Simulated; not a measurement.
Md LV, 47 electrons, occupied as [Kr] 4d10 4f1.

Calculated with a radial shooting solver on a logarithmic mesh with Libxc functionals: scalar-relativistic Kohn-Sham, SCAN, spin-polarised, spherical densities, finite nucleus; open shells are filled with parallel spins first (spin-orbit coupling, left out, can overturn this in heavy ions); meta-GGA in the generalised Kohn-Sham scheme; Fermi nuclear charge, rms radius 5.89 fm (estimated from 0.836 A^(1/3) + 0.57 fm).

Energy parts (Ry):
| part | energy |
|---|---|
| total | -67067.0550 |
| kinetic | 83317.8508 |
| electron-nucleus | -163352.8527 |
| Hartree | 13860.5355 |
| exchange-correlation | -892.5886 |

Orbitals (lengths in bohr, moments of r in powers of bohr; r(max) is where P^2 peaks; r(90%) holds 90 % of the orbital's charge):
| orbital | occ. | eigenvalue (Ry) | <r^4> | r(90%) | r(max) |
|---|---|---|---|---|---|
| 1s down | 1 | -10959.18 | 1.171e-07 | 0.0221 | 0.006773 |
| 1s up | 1 | -10959.18 | 1.171e-07 | 0.0221 | 0.006773 |
| 2s up | 1 | -2292.046 | 0.00001523 | 0.0777 | 0.04151 |
| 2s down | 1 | -2292.035 | 0.00001522 | 0.0777 | 0.04151 |
| 2p up | 3 | -1873.579 | 0.00001546 | 0.0779 | 0.03659 |
| 2p down | 3 | -1873.568 | 0.00001546 | 0.0779 | 0.03659 |
| 3s up | 1 | -743.2533 | 0.0005187 | 0.187 | 0.1180 |
| 3s down | 1 | -743.0648 | 0.0005182 | 0.187 | 0.1180 |
| 3p up | 3 | -628.4212 | 0.0006614 | 0.199 | 0.1231 |
| 3p down | 3 | -628.2007 | 0.0006608 | 0.199 | 0.1230 |
| 3d up | 5 | -544.0186 | 0.0005113 | 0.188 | 0.1012 |
| 3d down | 5 | -543.8393 | 0.0005105 | 0.188 | 0.1012 |
| 4s up | 1 | -326.7414 | 0.008183 | 0.370 | 0.2547 |
| 4s down | 1 | -326.4627 | 0.008196 | 0.370 | 0.2548 |
| 4p up | 3 | -286.1392 | 0.01094 | 0.398 | 0.2731 |
| 4p down | 3 | -285.8925 | 0.01096 | 0.399 | 0.2731 |
| 4d up | 5 | -252.6519 | 0.01168 | 0.407 | 0.2704 |
| 4d down | 5 | -252.3921 | 0.01170 | 0.407 | 0.2704 |
| 4f up | 1 | -223.4536 | 0.008687 | 0.381 | 0.2218 |

The highest occupied level is 4f up at -3040.2 eV. For comparison, the ionisation energy in NIST's Atomic Spectra Database is 3050 eV (theoretical). In exact Kohn-Sham theory the highest level is minus the ionisation energy, but local and semilocal functionals leave it too shallow, through self-interaction and a potential that decays too fast; potentials with the right tail come closer. Summed over all electrons, <r^2> = 2.007 bohr^2, which gives a Langevin (diamagnetic) susceptibility term of -1.59 x 10^-6 cm^3/mol. The density falls to 0.001 e/bohr^3 at r = 0.81 bohr. The electron density at the nucleus is 1.493e+07 e/bohr^3 (large components only).

Empty levels of this run are not shown, since the potential may be unsettled where no density lies.

The run behind this took 0.21 s of wall time on one thread (processor not recorded).
